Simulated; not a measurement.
The input (input.yaml):

```yaml
crystal:
  periodic: [false, false, false]
  atoms:
    - { symbol: B, position_ang: [0.011428, 0.287197, 0.080429] }
    - { symbol: H, position_ang: [-0.168484, -0.457498, 1.144875] }
    - { symbol: "N", position_ang: [1.42317, 0.118009, -0.295289] }
    - { symbol: H, position_ang: [1.671179, -0.853363, -0.455174] }
    - { symbol: H, position_ang: [1.66613, 0.639563, -1.131764] }
    - { symbol: C, position_ang: [-1.293072, 0.140205, -0.817183] }
    - { symbol: H, position_ang: [-1.364745, -0.874616, -1.228453] }
    - { symbol: H, position_ang: [-2.226275, 0.340892, -0.277112] }
    - { symbol: H, position_ang: [-1.250629, 0.836643, -1.664114] }
    - { symbol: S, position_ang: [-0.166258, 2.139298, 1.041572] }
    - { symbol: H, position_ang: [1.128997, 2.19271, 1.406234] }
    - { symbol: H, position_ang: [-0.201442, 0.556158, 1.458376] }
basis:
  gaussian: { orbitals: "6-31G*" }
hamiltonian:
  xc: pbe0
  dispersion: d4
phonons: {}
```

Command:

```bash
$ dft run input.yaml --threads 1 --pin off --max-ram 2048MiB --backend cpu --events-out ev --progress --plain --runs-dir out
```

Hardware: 1 thread of Intel(R) Xeon(R) 6975P-C (Granite Rapids) (shared host).

Task: Roughly how long does this run take, and how much memory?

Result: 110 s, with a peak of 0.17 GiB, for 0 ionic steps.
